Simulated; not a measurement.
The gradient vanishes at this geometry of Sb2H2.

```xyz
4

Sb    -0.8613     0.0000    -1.3333
Sb    -0.8613     0.0000     1.3333
H      0.8613     0.0000    -1.4620
H      0.8613     0.0000     1.4620
```
Charge 0, spin multiplicity 1.

Task: Minimum or saddle, according to PBE/def2-TZVP with def2 ECPs, restricted?

Result: Minimum. Modes (cm⁻¹): 216, 469, 485, 544, 1865, 1882. Another start of this set ends 2.13 kcal/mol lower at this level (a trans-bent chain H–Sb–Sb–H; that end against this one: another conformation, H–Sb–Sb–H torsions 180° against 0°; C2h). Spin–orbit coupling is left out, which matters for heavy atoms.
